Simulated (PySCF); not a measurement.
# Spinor energies of Pa⁵⁶⁺ (protactinium, charge +56)

Start: [Ar] 3d10 4s2 4p5; 4p1/2 filled at m_j = -1/2, +1/2; 4p3/2 filled at m_j = -1/2, +1/2, +3/2. Calculated with PySCF 2.14 in an uncontracted even-tempered set (16 s from 9.2 bohr⁻², ratio 2.8; 14 p from 12 bohr⁻², ratio 2.8; 8 d from 21 bohr⁻², ratio 2.8; 4 f from 53 bohr⁻², ratio 3): generalised Hartree-Fock with the X2C-1e Hamiltonian and a Gaussian nucleus; one run each with spin-orbit coupling (SO) switched off, then screened by Boettger's factors.

| spinor shell | electrons | ε, spin-free (eV) | ε, screened SO (eV) | weight of nominal j (screened SO) | rms radius, screened SO (bohr) |
| --- | --- | --- | --- | --- | --- |
| 1s1/2 | 2 | -116494.8 | -116417.5 | 1.000 | 0.0155 |
| 2s1/2 | 2 | -24440.5 | -24414.2 | 1.000 | 0.0628 |
| 2p1/2 | 2 | -20960.7 | -23633.8 | 1.000 | 0.0527 |
| 2p3/2 | 4 | -20960.7 | -19996.6 | 1.000 | 0.0621 |
| 3s1/2 | 2 | -8454.6 | -8444.4 | 1.000 | 0.159 |
| 3p1/2 | 2 | -7461.9 | -8102.2 | 1.000 | 0.150 |
| 3p3/2 | 4 | -7461.9 | -7221.4 | 1.000 | 0.168 |
| 3d3/2 | 4 | -6594.1 | -6697.3 | 1.000 | 0.145 |
| 3d5/2 | 6 | -6594.1 | -6516.5 | 1.000 | 0.149 |
| 4s1/2 | 2 | -3987.9 | -3984.4 | 1.000 | 0.332 |
| 4p1/2 | 2 | -3632.4 | -3840.4 | 1.000 | 0.322 |
| 4p3/2 | 3 | -3632.4 | -3553.3 | 1.000 | 0.345 |

```json
{"quantity": "E (hartree)", "spin-free": "-24705.65571", "screened SO": "-24786.98371"}
{"quantity": "M_J", "spin-free": "3/2", "screened SO": "3/2"}
{"quantity": "⟨J²⟩", "spin-free": "3.750", "screened SO": "3.750"}
{"quantity": "⟨L²⟩", "spin-free": "2.000", "screened SO": "2.175"}
{"quantity": "⟨S²⟩", "spin-free": "0.750", "screened SO": "0.926"}
```

Each row is a mean over spinors that exchange with the open shell spreads, by up to 16.589 eV (4s1/2).

Breit and QED terms are absent; they matter most for the inner s and p1/2 levels.

Densities and radii are taken from the X2C orbitals without a picture-change correction, which distorts them close to the nucleus.

Without spin-orbit coupling the j labels of p, d and f shells carry no meaning; the spin-free column gives the mean over the occupied spinors of each nl shell.
